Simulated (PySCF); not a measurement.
# Choosing a basis for TDDFT

Compound: C₃H₆FNSi.
InChI=1S/C3H6FNSi/c4-2-1-3-6-5/h2,5-6H2

TDDFT with PBE0 (PySCF), vertical singlets, core orbitals frozen in the response, spherical d and f functions. One conformer (not necessarily the lowest) at the PBE0-D3(BJ)/def2-SVP geometry, without solvent, vibrations or thermal averaging.

Question: How do the low singlets change with the basis? Take 6-31G*, def2-SVP, 6-31+G*, def2-SVPD, aug-cc-pVDZ, def2-TZVP and def2-TZVPD.

Answer: 

```json
{"basis": "6-31G*", "functions": "100", "diffuse": "no", "S1 (eV)": "5.41", "S2 (eV)": "5.89", "S3 (eV)": "6.27", "S4 (eV)": "6.44", "S5 (eV)": "7.13", "LUMO (eV)": "-0.27", "α (au)": "58.8"}
{"basis": "def2-SVP", "functions": "118", "diffuse": "no", "S1 (eV)": "5.45", "S2 (eV)": "5.89", "S3 (eV)": "6.27", "S4 (eV)": "6.38", "S5 (eV)": "6.98", "LUMO (eV)": "-0.40", "α (au)": "61.2"}
{"basis": "6-31+G*", "functions": "124", "diffuse": "yes", "S1 (eV)": "5.31", "S2 (eV)": "5.71", "S3 (eV)": "6.14", "S4 (eV)": "6.39", "S5 (eV)": "6.70", "LUMO (eV)": "-0.78", "α (au)": "67.4"}
{"basis": "def2-SVPD", "functions": "175", "diffuse": "yes", "S1 (eV)": "5.36", "S2 (eV)": "5.83", "S3 (eV)": "6.20", "S4 (eV)": "6.36", "S5 (eV)": "6.98", "LUMO (eV)": "-0.71", "α (au)": "73.6"}
{"basis": "aug-cc-pVDZ", "functions": "196", "diffuse": "yes", "S1 (eV)": "5.32", "S2 (eV)": "5.73", "S3 (eV)": "6.13", "S4 (eV)": "6.34", "S5 (eV)": "6.61", "LUMO (eV)": "-0.78", "α (au)": "75.2"}
{"basis": "def2-TZVP", "functions": "228", "diffuse": "no", "S1 (eV)": "5.32", "S2 (eV)": "5.80", "S3 (eV)": "6.17", "S4 (eV)": "6.33", "S5 (eV)": "6.98", "LUMO (eV)": "-0.68", "α (au)": "69.4"}
{"basis": "def2-TZVPD", "functions": "285", "diffuse": "yes", "S1 (eV)": "5.29", "S2 (eV)": "5.74", "S3 (eV)": "6.12", "S4 (eV)": "6.30", "S5 (eV)": "6.83", "LUMO (eV)": "-0.79", "α (au)": "75.1"}
```

States are compared by their number. Against the largest diffuse basis here (def2-TZVPD, itself not a converged limit), sets without diffuse functions differ by up to 0.16 eV in S1 and 0.30 eV in S5; the smaller diffuse sets differ by up to 0.07 and 0.22 eV. State by state, the largest deviation of a set without diffuse functions is S1 0.16, S2 0.15, S3 0.15, S4 0.14, S5 0.30 eV. The same number needn't mean the same state in each row. Against def2-TZVPD the polarisability deviates by -22% in 6-31G*, -19% in def2-SVP, -10% in 6-31+G*, -2% in def2-SVPD, 0% in aug-cc-pVDZ, -8% in def2-TZVP. A single + in a Pople set puts diffuse functions on heavy atoms only.

Wall time of the runs with 12 atoms in the input: TDDFT PBE0/6-31G*, 9.7 s; TDDFT PBE0/6-31+G*, 15 s; TDDFT PBE0/def2-SVP, 15 s; TDDFT PBE0/aug-cc-pVDZ, 32 s; TDDFT PBE0/def2-TZVP, 42 s; TDDFT PBE0/def2-TZVPD, 59 s; TDDFT PBE0/def2-SVPD, 1.9 min. They ran on one thread of Arm Neoverse V1. This isn't a like-for-like benchmark. The hosts were shared, so the times are rough.
